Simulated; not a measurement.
Reaction (hydrogenolysis of a Ga–N bond): `[NH2][GaH][CH]=O` + H₂ → `O=[CH][GaH2]` + NH₃

Program: an electronic-structure code. Geometries: PBE0-D4/def2-TZVP. ΔE: electronic, gas phase. CCSD(T)/CBS is the MP2 limit (def2-TZVPP, def2-QZVPP) plus CCSD(T) − MP2 in def2-TZVPP, frozen cores. This one scheme is used for every species. DFT in def2-TZVPP. For Ga outer-core shells are correlated without core-valence functions, which leaves a few kJ/mol of doubt a bond. Scalar relativity is left out up to krypton. Each species was taken in one conformer, which may not be the lowest.

| level | ΔE (kJ/mol) |
| --- | --- |
| CAM-B3LYP-D4 | 36.1 |
| ωB97X-V | 34.8 |
| PBE | 31.9 |
| revPBE | 27.9 |
| BLYP | 32.3 |
| HF/def2-SVP | 16.6 |
| MP2/def2-QZVPP | 47.6 |
| HF/CBS(def2) | 16.3 |

What does CCSD(T)/CBS give? (Estimate.)

Computed: +41.6 kJ/mol. The listed levels differ from it by -5.5, -6.8, -9.7, -13.7, -9.3, -25.0, 6.0, -25.3 kJ/mol.

What do rigid-rotor, harmonic-oscillator terms from PBE0-D4/def2-TZVP frequencies (298.15 K, 1 bar) make of the CCSD(T)/CBS value? (Best estimate.)

The program gave: ΔZPE = +12.1 kJ/mol, ΔH = +51.7 kJ/mol, ΔS = 31 J/(mol·K), ΔG = +42.5 kJ/mol.

Largest T1 diagnostic among the species: 0.017.

In def2-TZVPP, CCSD(T) changes the Hartree–Fock value by +22.3 kJ/mol (the triples alone add +4.4 kJ/mol) and MP2 changes it by +29.5 kJ/mol. From PBE to PBE0 (25 % exact exchange), in def2-TZVPP and without D4, ΔE moves by −3.6 kJ/mol. The D4 term adds +6.7 kJ/mol with B3LYP and +3.6 kJ/mol with PBE0; it sums over pairs of atoms, weighted by their polarisabilities, and B3LYP, whose exchange is more repulsive, gets the larger term.

B3LYP here is the variant with VWN-RPA as its local correlation; programs differ in this.

CCSD(T)/CBS has its own doubt, a few kJ/mol and more with outer-core shells, so smaller differences from it don't rank the levels.

Wall-clock times of runs on species here (2 to 8 atoms): PBE0-D4/def2-TZVPP single point (4 runs), 0.05 to 2.3 s each; CAM-B3LYP-D4/def2-TZVPP single point (4 runs), 0.1 to 2.7 s each; wB97X-V/def2-TZVPP single point (4 runs), 0.15 to 6 s each; CCSD(T)/def2-QZVPP single point (2 runs), 0.15 to 10 s each; MP2/def2-QZVPP single point (2 runs), 12 to 18 s each; PBE0-D4/def2-TZVP vibrational analysis (4 runs), 0.15 to 93 s each. They ran on 2 threads of various AMD EPYC, Arm Neoverse and Intel Xeon processors (where recorded). Some hosts were shared, and the program was a development build.
